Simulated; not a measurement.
Ionisation ladder of europium, from Eu31+ to Eu42+. Each ion is in the ground configuration listed by NIST, and IE = E(next ion) - E(this ion). Method: Dirac Kohn-Sham, PBEsol, spin-unpolarised, spherical densities, finite nucleus; open shells fill j = l - 1/2 first; Fermi nuclear charge, rms radius 5.1115 fm; computed with a radial shooting solver on a logarithmic mesh with Libxc functionals.

species,configuration,E (hartree),"IE, Delta-SCF (eV)",-e(HOMO) (eV),HOMO,"IE, NIST (eV)",kind,error (eV)
Eu31+,[Ar] 3d10 4s2 4p2,-10336.0572,1254.3,1231.8,4p1/2,1249,theory,+5.3
Eu32+,[Ar] 3d10 4s2 4p1,-10289.9617,1299.4,1276.9,4p1/2,1296,theory,+3.4
Eu33+,[Ar] 3d10 4s2,-10242.2087,1414.7,1392.3,4s1/2,1406,theory,+8.7
Eu34+,[Ar] 3d10 4s1,-10190.2194,1459.6,1437.1,4s1/2,1456.1,semi-emp.,+3.5
Eu35+,[Ar] 3d10,-10136.5807,2494.4,2443.6,3d5/2,2495,theory,-0.6
Eu36+,[Ar] 3d9,-10044.9120,2597.1,2545.5,3d5/2,2591,theory,+6.1
Eu37+,[Ar] 3d8,-9949.4696,2701.3,2649.0,3d5/2,2697,theory,+4.3
Eu38+,[Ar] 3d7,-9850.1986,2807.0,2753.9,3d5/2,2807,theory,0.0
Eu39+,[Ar] 3d6,-9747.0447,2914.1,2860.3,3d5/2,2914,theory,+0.1
Eu40+,[Ar] 3d5,-9639.9547,3022.6,2968.1,3d5/2,3022,theory,+0.6
Eu41+,[Ar] 3d4,-9528.8759,3168.7,3112.7,3d3/2,3168,theory,+0.7
Eu42+,[Ar] 3d3,-9412.4265,3281.7,3225.0,3d3/2,3279,theory,+2.7

Reference values: NIST Atomic Spectra Database (exp. = measured, semi-emp. = semi-empirical, theory = theoretical value adopted there). The ionisation energy per charge of the ion left behind rises most, in proportion, at Eu35+ ([Ar] 3d10), from 41.702 to 69.290 eV. Spin polarisation and multiplet splitting are left out, so open shells lie too high by an amount that depends on their filling.

Beside tabulated values, note that spin-unpolarised runs miss the spin-polarisation part of the exchange energy of open shells.

Time and hardware: 13 timed runs behind this took 0.05 to 2.5 s of wall time each (median 0.06 s), on one thread (processor not recorded).
